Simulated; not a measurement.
Reactions of H5PSe2Si (`P[Se][SiH2][SeH]`).

Calculated with an electronic-structure code (gas phase, PBE0-D4/def2-TZVP geometries, no zero-point term in ΔE). CCSD(T)/CBS is the MP2 limit (def2-TZVPP, def2-QZVPP) plus CCSD(T) − MP2 in def2-TZVPP, frozen cores. This one scheme is used for every species, atoms too. DFT in def2-TZVPP. No spin–orbit coupling; open shells (•) take unrestricted orbitals. Spin–orbit coupling would lower the free atoms: a little for Si; clearly for Se. For As, Br, Se outer-core shells are correlated without core-valence functions, so the limit isn't a true one: a few kJ/mol of doubt a bond, and 10 to 20 or more in all where bonds break to atoms. Scalar relativity is left out up to krypton. One conformer a species, not always the lowest.

| reaction | B2PLYP (kcal/mol) | CCSD/CBS(def2) (kcal/mol) |
| --- | --- | --- |
| `P[Se][SiH2][SeH]` + `O[AsH2]` → `PO[AsH2]` + `[SeH][SiH2][SeH]` | 7.2 | 7.6 |
| `P[Se][SiH2][SeH]` + HBr → `[SeH][SiH2]Br` + `P[SeH]` | -7.2 | -6.9 |
| `P[Se][SiH2][SeH]` → 5 H• + P• + 2 Se• + Si• | 575.0 | 580.8 |
| `P[Se][SiH2][SeH]` + CH₃SH → `CS[SiH2][SeH]` + `P[SeH]` | 1.1 | 1.5 |
| `P[Se][SiH2][SeH]` + `CCl` → `Cl[SiH2][SeH]` + `C[Se]P` | -12.2 | -11.7 |
| `P[Se][SiH2][SeH]` + H₂ → `[SeH][SiH2][SeH]` + PH₃ | -1.9 | -1.6 |
| `P[Se][SiH2][SeH]` + `CCC` → `CC[SiH2][SeH]` + `C[Se]P` | 16.9 | 17.6 |
| `P[Se][SiH2][SeH]` + H–F → `F[SiH2][SeH]` + `P[SeH]` | -18.7 | -16.3 |
| `P[Se][SiH2][SeH]` + CH₄ → `C[Se]P` + `[SiH3][SeH]` | 27.3 | 28.3 |
| `P[Se][SiH2][SeH]` + `PBS` → `PBSP` + `[SeH][SiH2][SeH]` | 3.5 | 3.8 |

Problem. Give the CCSD(T)/CBS values in the same order. (Estimate.)

Solution. The calculation gave: 8.3, -6.2, 591.2, 1.4, -11.3, -0.2, 17.5, -15.1, 28.7, 3.8 kcal/mol.

Largest T1 diagnostic: 0.016, for `PBSP`.

Wall times of runs on species here (2 to 12 atoms): PBE0-D4/def2-TZVPP single point (22 runs), 0.05 to 19 s each; PBE0-D4/def2-TZVP relaxation (22 runs), 0.15 s to 3.4 min each; MP2/def2-QZVPP single point (15 runs), 6.5 to 74 s each; PBE0-D4/def2-TZVP vibrational analysis (20 runs), 0.15 s to 7.7 min each. They ran on 2 to 4 threads of various AMD EPYC, Arm Neoverse and Intel Xeon processors (where recorded). Some hosts were shared, so the times are rough. The program was a development build.
